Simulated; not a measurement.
Input (PBE/def2-TZVP):

Input:
```yaml
crystal:
  periodic: [false, false, false]
  atoms:
    - {symbol: Ge, position_ang: [-0.00000000, -0.00000000, -0.38851526]}
    - {symbol: F, position_ang: [0.00000000, 0.00000000, 1.38138759]}
basis:
  gaussian:
    orbitals: def2-TZVP
hamiltonian:
  xc: {name: PBE}
magnetization: {spin_polarized: true, initial_magnetization: 1}
relax: {f_tol: 0.003, max_steps: 100}
```

End of the output:

```
reference -59224.95969858 eV, -2176.4771248034 hartree; 21, 20 occupied and 58, 59 virtual orbitals, 514 factors
relax step   1: F+E_penalty+E_count = -59224.95967441 eV  Δ(F+E_penalty+E_count) = +0.000e0 eV  max|allowed force component| = 2.654e-1 eV/Å  Δτ_max = 0.0000 Å  (47 SCF iters, accepted)
these checks for a lower state are left out or cut short: starts, cluster_reference, orbital_swaps, neighbouring_geometries, increment
integrals: 0.01 GiB planned
514 factors; their error is unknown
mean field: 0.18 GiB planned
mean field evaluation 32: about -59224.9608 eV, gradient 1.1e-5 eV
mean field -59224.96077552 eV, -2176.4771643803 hartree, gradient 1.1e-5 eV, S^2 0.752587; 0 other end points of the search recorded, 0 dependent functions left out
the calculation of the forces begins
reference -59224.96079966 eV, -2176.4771652674 hartree; 21, 20 occupied and 58, 59 virtual orbitals, 514 factors
relax step   2: F+E_penalty+E_count = -59224.96077552 eV  Δ(F+E_penalty+E_count) = -1.101e-3 eV  max|allowed force component| = 1.383e-1 eV/Å  Δτ_max = 0.0027 Å  (30 SCF iters, accepted)
these checks for a lower state are left out or cut short: starts, cluster_reference, orbital_swaps, neighbouring_geometries, increment
integrals: 0.01 GiB planned
514 factors; their error is unknown
mean field: 0.18 GiB planned
mean field -59224.96119659 eV, -2176.4771798542 hartree, gradient 1.3e-5 eV, S^2 0.752587; 0 other end points of the search recorded, 0 dependent functions left out
the calculation of the forces begins
reference -59224.96122070 eV, -2176.4771807401 hartree; 21, 20 occupied and 58, 59 virtual orbitals, 514 factors
relax step   3: F+E_penalty+E_count = -59224.96119659 eV  Δ(F+E_penalty+E_count) = -4.211e-4 eV  max|allowed force component| = 2.808e-3 eV/Å  Δτ_max = 0.0030 Å  (29 SCF iters, accepted)
integrals: 0.01 GiB planned
514 factors; their error is unknown
mean field: 0.18 GiB planned
mean field evaluation 64: about -59224.9612 eV, gradient 1.6e-5 eV
mean field -59224.96119659 eV, -2176.4771798542 hartree, gradient 1.3e-5 eV, S^2 0.752587; 2 other end points of the search recorded, 0 dependent functions left out
the calculation of the forces begins
reference -59224.96122070 eV, -2176.4771807401 hartree; 21, 20 occupied and 58, 59 virtual orbitals, 514 factors
Total energy: -59224.96122070 eV, -2176.4771807401 hartree
Atom 0 at     0.000000    -0.000000    -0.394247 Å, force     0.000000    -0.000000    -0.002808 eV/Å
Atom 1 at    -0.000000     0.000000     1.387119 Å, force     0.000000     0.000000     0.002808 eV/Å
Dipole moment:     0.000000     0.000000    -0.371280 e Å
```
